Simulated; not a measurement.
Cm V, configuration [Rn] 5f6. Calculated with a radial shooting solver on a logarithmic mesh with Libxc functionals: Dirac Kohn-Sham, PBE, spin-unpolarised, spherical densities, finite nucleus; open shells fill j = l - 1/2 first; Fermi nuclear charge, rms radius 5.8153 fm.

X-ray form factor f0, the Fourier transform of the density (f0(0) = 92):

sin(theta)/lambda (1/angstrom)  f0 (electrons)
0.05                                    91.163
0.1                                     88.790
0.15                                    85.248
0.2                                     81.010
0.25                                    76.522
0.3                                     72.122
0.4                                     64.251
0.5                                     57.798
0.6                                     52.451
0.8                                     43.926
1                                       37.419
1.25                                    31.161
1.5                                     26.171
2                                       18.996

Timing: the run behind this took 0.21 s (wall time) on one thread (processor not recorded).
